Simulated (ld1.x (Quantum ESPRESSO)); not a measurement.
**Transferability test, TM potential for aluminium (Al)**

ld1.x (Quantum ESPRESSO) 7.5 input, shortened:

```
&input
   title='Al', zed=13., rel=0, dft='PZ', iswitch=3,
   config='[Ne] 3s2 3p1 3d-2'
 /
 &inputp
   pseudotype=2, tm=.true., lloc=-1, rcloc=0.60,
   nlcc=.true., rcore=0.55
 /
3
2S  1  0   2.00   0.00  0.75  0.75  0.0
2P  2  1   6.00   0.00  0.60  0.60  0.0
3D  3  2  -2.00   0.30  0.60  0.60  0.0
 &test
   configts(1)='2s2 2p6 3s2 3p1'
 /
```

Occupied shells without a wave of their own: 3p, 3s. They enter only through the test configuration that unscreens the potential, and ld1.x also counts them in the model core charge.

Energies are relative to the spin-unpolarised reference configuration 2s2 2p6 3s2 3p1; without spin polarisation the order of configurations can differ from experiment. Spin-polarised rows fill each open shell by Hund’s rule, majority spin first.

ld1.x takes every shell without a wave as core, so the model core holds the 3p, 3s electrons as well and exchange and correlation see them twice. This cancels in the reference configuration, but the file is broken for other ones, and its errors say nothing about a proper core correction.

```tsv
valence configuration	charge	ΔE all-electron (eV)	error AE − PS (meV)
2s2 2p6 3s2 3p0	+1	5.857	-157
2s2 2p6 3s1 3p0	+2	25.199	-740
2s2 2p6 3s0 3p0	+3	53.580	-2268
2s2 2p6 3s1 3p1	+1	11.637	-189
2s2 2p6 3s2 3p1.3	-0.3	-0.600	-13
2s1 2p6 3s2 3p1	+1	119.577	-126
2s2 2p6 3s1 3p2	0	5.122	-75
2s2 2p6 3s2 3p1 (spin-polarised)	0	-0.136	-43
2s2 2p6 3s1 3p0 (spin-polarised)	+2	24.772	-951
```

These tests converged, but a pseudo level misses the all-electron one widely, so the file describes the atom poorly there or has found another state: 2s2 2p6 3s0 3p0: empty 3p by 3.2 eV.

The run behind this needed 1.2 s of wall time on one thread (processor not recorded).
